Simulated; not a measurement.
A set of 12 reactions (bond dissociation), with CCSD(T)/CBS values in kJ/mol:

| reaction | ΔE |
| --- | --- |
| `C[O][GeH3]` → `[GeH3]`• + `C[O]`• | 401.2 |
| `C[SiH](O)O` → `[CH3]`• + `O[SiH]O`• | 418.7 |
| `[CH3][GeH]([F])[F]` → `[CH3][Ge]([F])[F]`• + H• | 386.1 |
| `C[O][GeH3]` → `[CH3]`• + `[O][GeH3]`• | 411.5 |
| `O[SiH2][GeH2][OH]` → H• + `O[SiH][GeH2][OH]`• | 390.5 |
| `[OH][GeH2][CH2][SiH](O)F` → `[CH2][SiH](O)F`• + `[OH][GeH2]`• | 381.3 |
| `CB([SiH3])Cl` → `C[B]Cl`• + `[SiH3]`• | 366.9 |
| `O=CO` → `O=[C]O`• + H• | 448.6 |
| `[CH3][Ge]([OH])([OH])[F]` → `[CH3]`• + `[OH][Ge]([OH])[F]`• | 387.8 |
| `C[C](=O)[InH2]` → `C[C]=O`• + `[InH2]`• | 226.2 |
| `[F][Ge]([F])([Cl])[Br]` → Cl• + `[F][Ge]([F])[Br]`• | 410.5 |
| `CO[SiH](O)[SiH](O)O` → `C[O]`• + `O[SiH][SiH](O)O`• | 498.1 |

Calculated with an electronic-structure code (gas phase, PBE0-D4/def2-TZVP geometries, no zero-point term in ΔE). CCSD(T)/CBS is the MP2 limit (def2-TZVPP, def2-QZVPP) plus CCSD(T) − MP2 in def2-TZVPP, frozen cores. Small cases extrapolate CCSD(T) itself. DFT in def2-TZVPP. B3LYP here is the variant with VWN-RPA as its local correlation; programs differ in this. Open shells (•) are unrestricted, without spin–orbit coupling. Spin–orbit coupling would lower the free atoms: a little for Cl. def2 core potentials past Kr. Bonds to Br, Ge, In are less sure, by a few kJ/mol each and by 10 to 20 or more in all where they break to atoms, as the def2 sets lack core-valence functions. Scalar relativity is left out up to krypton. Each species was taken in one conformer, which may not be the lowest.

**Question.** Give the mean, mean absolute and largest difference (level minus CCSD(T)/CBS, kJ/mol) for: PBE-D4, r2SCAN-D4, PBE0-D4, B3LYP-D4, ωB97X-V, ωB97M-V, r2SCAN, PBE0, B3LYP, HF/def2-TZVPP, SCS-MP2/def2-TZVPP, CCSD(T)/def2-TZVPP, HF/CBS(def2), CCSD/CBS(def2). (An estimate is asked.)

**Answer.** The program gave:
```tsv
level	mean	mean absolute	largest
PBE-D4	-27.1	27.1	-48.2
r2SCAN-D4	-33.3	33.3	-47.5
PBE0-D4	-23.4	23.4	-40.6
B3LYP-D4	-27.6	27.6	-40.7
ωB97X-V	-7.7	8.5	-18.2
ωB97M-V	-9.2	10.8	-21.3
r2SCAN	-34.9	34.9	-50.5
PBE0	-28.6	28.6	-48.6
B3LYP	-37.1	37.1	-53.9
HF/def2-TZVPP	-115.5	115.5	-171.6
SCS-MP2/def2-TZVPP	0.9	5.3	13.7
CCSD(T)/def2-TZVPP	-10.1	10.1	-14.0
HF/CBS(def2)	-116.1	116.1	-171.8
CCSD/CBS(def2)	-6.6	7.0	-13.4
```

The largest T1 diagnostic in the set is 0.022, for `O=[C]O`• (customary mark 0.045).

CCSD(T)/CBS is a level of theory with its own doubt, and the functionals carry their triple-zeta basis error, so these figures describe this set and don't rank the functionals.

Wall times of runs on species here (3 to 15 atoms): PBE-D4/def2-TZVPP single point (28 runs), 0.45 to 9.5 s each on 2 to 4 threads, plus one NVIDIA H100 GPU for 2 of the runs; B3LYP-D4/def2-TZVPP single point (28 runs), 0.45 to 12 s each on 2 to 4 threads, plus one NVIDIA H100 GPU for 2 of the runs; B97M-V/def2-TZVPP single point (24 runs), 1.1 to 23 s each on 2 to 4 threads; MP2/def2-QZVPP single point (22 runs), 2.9 to 53 s each on 2 to 4 threads, plus one NVIDIA H100 GPU for 6 of the runs; CCSD(T)/def2-QZVPP single point (6 runs), 8.5 s to 8 min each on 2 threads; PBE0-D4/def2-TZVP vibrational analysis (24 runs), 3.1 s to 7.9 min each on 2 to 4 threads. They ran on various AMD EPYC, Arm Neoverse and Intel Xeon processors (where recorded). Some hosts and some GPUs were shared, and the program was a development build.
